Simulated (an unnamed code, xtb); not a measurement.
## C2H5AlCaO: 3 structures ranked

3 gas-phase structures of C2H5AlCaO, found in a search over its isomers (lower ones may exist). Each was relaxed with GFN2-xTB:

A. a singlet given by its coordinates
B. a singlet given by its coordinates
C. `C=C[O][AlH][CaH]`, a singlet

A (Å):

```yaml
atoms:
  - { symbol: C, position_ang: [2.2409, 0.1792, -1.0840] }
  - { symbol: C, position_ang: [0.9037, -0.5681, -0.9811] }
  - { symbol: Al, position_ang: [0.5489, -0.8167, 1.0368] }
  - { symbol: Ca, position_ang: [1.0613, -0.5528, 3.6866] }
  - { symbol: O, position_ang: [-0.1831, -1.2900, 2.4341] }
  - { symbol: H, position_ang: [3.0370, -0.3998, -0.6080] }
  - { symbol: H, position_ang: [2.5266, 0.3672, -2.1202] }
  - { symbol: H, position_ang: [2.1797, 1.1396, -0.5647] }
  - { symbol: H, position_ang: [0.9785, -1.5085, -1.5449] }
  - { symbol: H, position_ang: [0.1306, 0.0176, -1.4985] }
```

Close contacts (Å): C1–C2 1.54, C2–Al3 2.06, Al3–Ca4 2.71, Al3–O5 1.65, Ca4–O5 1.91, C1–H6 1.09, C1–H7 1.09, C1–H8 1.09, C2–H9 1.10, C2–H10 1.10.

B (Å):

```xyz
10

C     0.1685    1.7587   -0.0522
C    -0.1141    0.5251   -0.5015
Al    0.7704    1.9823   -1.9722
Ca   -1.9016    1.1167   -1.9895
O    -0.0047    0.3162   -1.8671
H    -0.4638    2.8158   -2.8534
H     2.2161    2.0345   -2.4751
H     0.1228    1.9345    1.0239
H    -0.4045   -0.3758    0.0686
H    -3.5832    0.8366   -1.8775
```

Close contacts (Å): C1–C2 1.34, C1–Al3 2.02, C2–Ca4 2.40, C2–O5 1.39, Al3–Ca4 2.81, Al3–O5 1.84, Ca4–O5 2.06, C1–H8 1.09, C2–H9 1.11, Al3–H6 1.73, Al3–H7 1.53, Ca4–H6 2.39, Ca4–H10 1.71.

Estimate their order in r2SCAN-D4/def2-SVP//GFN2-xTB energy at these geometries, lowest first.

Calculated order at r2SCAN-D4/def2-SVP//GFN2-xTB: A (0.0), B (27.4), C (60.3) kcal/mol.

Energies above the lowest of each column, in kcal/mol:

```csv
structure,GFN2-xTB,HF/STO-3G,r2SCAN-D4/def2-SVP//GFN2-xTB
A,13.9,0.0,0.0
B,0.0,15.2,27.4
C,15.6,24.7,60.3
```

r2SCAN-D4/def2-SVP//GFN2-xTB puts A lowest; GFN2-xTB picks B. Some further structures that were screened fall inside this span and aren't listed. Flexible structures stand in one conformer each, not always the lowest. Frequencies (r2SCAN-D4/def2-SVP) were run for A alone.

Programs: unnamed code, xtb 6.7.1.

Wall time of the runs with 10 atoms in the input: unnamed code (10 runs), 0.2 s to 2.3 min each. They ran on 2 threads of Arm Neoverse V2. Each time covers all that its run computed. The hosts were shared, so the times are rough. The unnamed code was a development build.
